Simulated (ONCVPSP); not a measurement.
**PBE ONCV dataset for Al (Z = 13), scalar-relativistic all-electron reference.**

The input file (ONCVPSP 4.0.1):

```
# ATOM AND REFERENCE CONFIGURATION
# atsym  z   nc   nv     iexc    psfile
  Al 13.00    1    4        4      upf
#
#   n    l    f
    1    0    2.00
    2    0    2.00
    2    1    6.00
    3    0    2.00
    3    1    1.00
#
# PSEUDOPOTENTIAL AND OPTIMIZATION
# lmax
    2
#
#   l,   rc,      ep,       ncon, nbas, qcut
    0    0.90    0.00    4    8   16.10
    1    1.05    0.00    5    9   12.70
    2    0.80    0.19    3    6   11.90
#
# LOCAL POTENTIAL
# lloc, lpopt,  rc(5),   dvloc0
    4    5    0.70    6.00
#
# VANDERBILT-KLEINMAN-BYLANDER PROJECTORs
# l, nproj, debl
    0    2    3.20
    1    2    3.40
    2    2    2.50
#
# MODEL CORE CHARGE
# icmod, fcfact, rcfact
    3    6.00    1.25
#
# LOG DERIVATIVE ANALYSIS
# epsh1, epsh2, depsh
   -5.00    5.00    0.04
#
# OUTPUT GRID
# rlmax, drl
    6.00    0.01
#
# TEST CONFIGURATIONS
# ncnf
    4
# nvcnf
#   n    l    f
    4
    2    0    2.00
    2    1    6.00
    3    0    2.00
    3    1    0.00
#
    4
    2    0    2.00
    2    1    6.00
    3    0    1.00
    3    1    0.00
#
    4
    2    0    2.00
    2    1    6.00
    3    0    0.00
    3    1    0.00
#
    4
    2    0    2.00
    2    1    6.00
    3    0    1.00
    3    1    1.00
#
```

Command:

```bash
oncvpsp.x < Al.dat > Al.out
```

Output (shortened: citation, most of the input echo, consistency checks and plot data are left out):

```
ONCVPSP  (Optimized Norm-Conservinng Vanderbilt PSeudopotential)
scalar-relativistic version 4.0.1

#   n    l    f        energy (Ha)
    1    0    2.00    -5.5533531E+01
    2    0    2.00    -3.9749958E+00
    2    1    6.00    -2.5593353E+00
    3    0    2.00    -2.8491419E-01
    3    1    1.00    -9.9667823E-02

Reference configufation results
  iterations    25
  all-electron total energy (Ha)   -2.42684666D+02

Begin loop to  construct optimized pseudo wave functions
and semi-local pseudopoentials for all angular momenta

Calculating optimized projector #   1

 for l=   0

    Fraction of norm inside rc  0.851631
    Optimizing pswf for qcut=  16.08 a_B^-1,  ecut= 129.31 Ha
    Residual kinetic energy error=  2.55D-08 Ha

    Energy error per electron        Cutoff
         Ha          eV             Ha
         0.01000     0.27211       48.22
         0.00100     0.02721       71.09
         0.00010     0.00272       88.38
         0.00001     0.00027      102.58

Calculating optimized projector #   2

 for l=   0

    Fraction of norm inside rc  0.030066
    Optimizing pswf for qcut=  16.08 a_B^-1,  ecut= 129.31 Ha
    Residual kinetic energy error=  2.46D-08 Ha

    Energy error per electron        Cutoff
         Ha          eV             Ha
         0.01000     0.27211       13.59
         0.00100     0.02721       51.82
         0.00010     0.00272       74.93
         0.00001     0.00027       92.62

Calculating optimized projector #   1

 for l=   1

    Fraction of norm inside rc  0.911327
    Optimizing pswf for qcut=  12.69 a_B^-1,  ecut=  80.53 Ha
    Residual kinetic energy error=  1.53D-04 Ha

    Energy error per electron        Cutoff
         Ha          eV             Ha
         0.01000     0.27211       60.72
         0.00100     0.02721       71.63
         0.00010     0.00272       95.90
         0.00001     0.00027      228.63

Calculating optimized projector #   2

 for l=   1

    Fraction of norm inside rc  0.019310
    Optimizing pswf for qcut=  12.69 a_B^-1,  ecut=  80.53 Ha
    Residual kinetic energy error=  2.02D-05 Ha

    Energy error per electron        Cutoff
         Ha          eV             Ha
         0.01000     0.27211       42.88
         0.00100     0.02721       59.94
         0.00010     0.00272       72.46
         0.00001     0.00027       88.29

   Wellstate for l =  2  n =  3
     eigenvalue =   0.1900
     asymptotic potential =   0.6900
     half-point radius =  7.1696

   Wellstate for l =  2  n =  4
     eigenvalue =   2.6900
     asymptotic potential =   3.1900
     half-point radius =  2.4622

Calculating optimized projector #   1

 for l=   2

    Fraction of norm inside rc  0.001873
    Optimizing pswf for qcut=  11.92 a_B^-1,  ecut=  71.10 Ha
    Residual kinetic energy error=  1.36D-06 Ha

    Energy error per electron        Cutoff
         Ha          eV             Ha
         0.01000     0.27211        4.53
         0.00100     0.02721       16.57
         0.00010     0.00272       37.29
         0.00001     0.00027       55.28

Calculating optimized projector #   2

 for l=   2

    Fraction of norm inside rc  0.050252
    Optimizing pswf for qcut=  11.92 a_B^-1,  ecut=  71.10 Ha
    Residual kinetic energy error=  7.25D-05 Ha

    Energy error per electron        Cutoff
         Ha          eV             Ha
         0.01000     0.27211       30.72
         0.00100     0.02721       51.68
         0.00010     0.00272       68.63
         0.00001     0.00027      120.14

Construct Vanderbilt / Kleinmman-Bylander projectors

B matrix Hermiticity error, ll=   0
   1   2    3.0705E-04

  Orthonormal projector coefficients  9.8485E+00 -1.1061E+00

B matrix Hermiticity error, ll=   1
   1   2    1.2938E-04

  Orthonormal projector coefficients -1.4013E+01 -3.9512E+00

B matrix Hermiticity error, ll=   2
   1   2    7.8771E-06

  Orthonormal projector coefficients -9.9306E+00 -2.5455E+00

Model core correction analysis
  based on d2Exc/dn_idn_j

d2excae - all-electron derivatives

   -7.671914D-02   -6.884869D-02   -3.790257D-03   -1.607644D-03
   -6.884998D-02   -7.337476D-02   -4.118777D-03   -2.123495D-03
   -3.789660D-03   -4.118273D-03   -3.680580D-02   -2.766072D-02
   -1.607649D-03   -2.123536D-03   -2.765875D-02   -2.849600D-02

d2excps - pseudofunction derivatives with no core correction

   -7.599938D-02   -7.159213D-02   -3.963354D-03   -1.837196D-03
   -7.159340D-02   -7.315297D-02   -4.175408D-03   -2.096780D-03
   -3.962740D-03   -4.174910D-03   -3.682272D-02   -2.767010D-02
   -1.837254D-03   -2.096843D-03   -2.766814D-02   -2.849495D-02

rms 2nd derivative error    9.935323E-04

rmatch, rhocmatch    0.2132   75.3776

Teter function model core charge with specified parameters

d2excps - pseudofunction derivatives with core correction

   -7.119516D-02   -7.148979D-02   -3.614879D-03   -1.825095D-03
   -7.148953D-02   -7.374368D-02   -4.160100D-03   -2.114483D-03
   -3.614224D-03   -4.159611D-03   -3.679755D-02   -2.766898D-02
   -1.825093D-03   -2.114550D-03   -2.766702D-02   -2.849545D-02

rms 2nd derivative error    1.672442E-03

Pseudoatom total energy  -79.753303

Diagnostic tests using Vanderbilt-Kleinman-Bylander pseudopotentials
  1 or more projectors used as specified by nproj input data

   l    rcore       rmatch      e in        delta e   norm test  slope test

   0   0.9012188   0.9285817  -3.9749958  -0.0000126   1.0001629   1.0001731
   0   0.9012188   0.9285817  -0.2849142   0.0000091   1.0000712   1.0000670

   1   1.0528772   1.0848448  -2.5593353  -0.0000091   1.0001371   1.0001510
   1   1.0528772   1.0848448  -0.0996678   0.0000053   1.0000676   1.0000628

   2   0.8043936   0.8288167   0.1900000  -0.0001117   1.0001285   1.0001285
   2   0.8043936   0.8288167   2.6900000  -0.0000339   1.0001807   1.0001807

 Testing for bound ghosts
   n   l    E NL Schr. Eq   E Basis Diag.   E Cutoff

   1   0       -3.975008       -3.974774    323.51
   2   0       -0.284905        0.278336    323.51

   2   1       -2.559344       -2.559209    357.09
   3   1       -0.099663        0.338359    357.09

 Testing for highly-localized positive-energy ghosts
       l    <radius>/rc     E Basis Diag.   E Cutoff

Test configuration 0

   n   l     f        eae           eps        diff
   1   0  2.0000  -55.53353116
   2   0  2.0000   -3.97499583   -3.97500843   -1.26D-05
   2   1  6.0000   -2.55933530   -2.55934438   -9.08D-06
   3   0  2.0000   -0.28491419   -0.28490511    9.07D-06
   3   1  1.0000   -0.09966782   -0.09966252    5.31D-06

    Total energies and differences
      AE_ref= -2.42684666D+02  AE_tst= -2.42684666D+02  dif=  0.00D+00
      PS_ref= -7.97533027D+01  PS_tst= -7.97533027D+01  dif= -3.55D-13
      PSP excitation error=  3.55D-13

Test configuration 1

   n   l     f        eae           eps        diff
   1   0  2.0000  -55.84548693
   2   0  2.0000   -4.28139008   -4.28124129    1.49D-04
   2   1  6.0000   -2.86614977   -2.86553374    6.16D-04
   3   0  2.0000   -0.54427607   -0.54425407    2.20D-05

    Total energies and differences
      AE_ref= -2.42684666D+02  AE_tst= -2.42472946D+02  dif=  2.12D-01
      PS_ref= -7.97533027D+01  PS_tst= -7.95415904D+01  dif=  2.12D-01
      PSP excitation error=  8.47D-06

Test configuration 2

   n   l     f        eae           eps        diff
   1   0  2.0000  -56.31071886
   2   0  2.0000   -4.73212529   -4.73275763   -6.32D-04
   2   1  6.0000   -3.31704612   -3.31647591    5.70D-04
   3   0  1.0000   -0.87271849   -0.87274058   -2.21D-05

    Total energies and differences
      AE_ref= -2.42684666D+02  AE_tst= -2.41766424D+02  dif=  9.18D-01
      PS_ref= -7.97533027D+01  PS_tst= -7.88350546D+01  dif=  9.18D-01
      PSP excitation error= -6.21D-06

Test configuration 3

psatom: WARNING lschvkbb convergence error n,l,iter=   3   1   4
ea(ii),et,emin,emax -1.077034E-01 -1.184738E-01 -1.184738E-01 -1.184738E-01
run_config: WARNING for fully non-local PS atom, stg. 1
 WARNING no output for configuration 4

Test configuration 4

   n   l     f        eae           eps        diff
   1   0  2.0000  -55.91090704
   2   0  2.0000   -4.34522831   -4.34586304   -6.35D-04
   2   1  6.0000   -2.92947380   -2.92982288   -3.49D-04
   3   0  1.0000   -0.57368309   -0.57369998   -1.69D-05
   3   1  1.0000   -0.35827838   -0.35827638    2.00D-06

    Total energies and differences
      AE_ref= -2.42684666D+02  AE_tst= -2.42259432D+02  dif=  4.25D-01
      PS_ref= -7.97533027D+01  PS_tst= -7.93280565D+01  dif=  4.25D-01
      PSP excitation error= -1.23D-05
```

The run took about 2.7 s on one core of a shared server CPU.
